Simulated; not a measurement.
Sc3+, 18 electrons, occupied as [Ar]. Calculated with a radial shooting solver on a logarithmic mesh with Libxc functionals: non-relativistic Kohn-Sham, r2SCAN, spin-polarised, spherical densities, point nucleus; meta-GGA in the generalised Kohn-Sham scheme.

Local quantities along the radius. ELF = 1/(1 + alpha^2) is the electron localisation function; alpha = (tau - tau_W)/tau_unif compares the Pauli kinetic energy density with that of the uniform gas (summed over spins); 4 pi r^2 rho is in e/bohr; s = |grad rho|/(2 (3 pi^2)^(1/3) rho^(4/3)) is the reduced gradient.

r (bohr)	ELF	alpha	4 pi r^2 rho	s
0.004274	1.000	0.01419	1.186	0.3923
0.00539	1.000	0.01511	1.800	0.3984
0.006853	1.000	0.01641	2.737	0.4065
0.008642	1.000	0.01817	4.038	0.4165
0.0109	1.000	0.02066	5.842	0.4294
0.01385	0.999	0.02446	8.343	0.4469
0.01747	0.999	0.03010	11.41	0.4689
0.02204	0.998	0.03912	15.00	0.4978
0.02779	0.997	0.05444	18.80	0.5358
0.03533	0.993	0.08379	22.28	0.5876
0.04455	0.981	0.1409	24.39	0.6522
0.05618	0.935	0.2642	24.56	0.7288
0.07085	0.774	0.5409	22.73	0.7976
0.09007	0.447	1.112	19.88	0.7893
0.1136	0.266	1.663	18.30	0.6095
0.1433	0.330	1.426	19.59	0.3680
0.1807	0.589	0.8350	23.29	0.2932
0.2297	0.796	0.5060	26.23	0.3799
0.2896	0.852	0.4169	24.50	0.5470
0.3653	0.770	0.5460	17.87	0.7894
0.4643	0.313	1.481	10.17	1.013
0.5856	0.107	2.883	6.756	0.6030
0.7385	0.452	1.100	7.603	0.2101
0.9314	0.845	0.4288	8.728	0.3790
1.184	0.889	0.3541	7.119	0.6843
1.493	0.824	0.4627	3.910	1.145
1.883	0.588	0.8363	1.389	2.043
2.375	0.180	2.135	0.2976	4.158
3.019	0.014	8.539	0.03214	10.45
3.807	0.000	52.18	0.001789	32.19

On this mesh the ELF has minima near r = 0.11, 0.59 bohr, which separate the shells, and maxima near 0.29 (0.85), 1.2 (0.89).

Cost: the calculation behind this needed 0.12 s of wall time on one thread (processor not recorded).
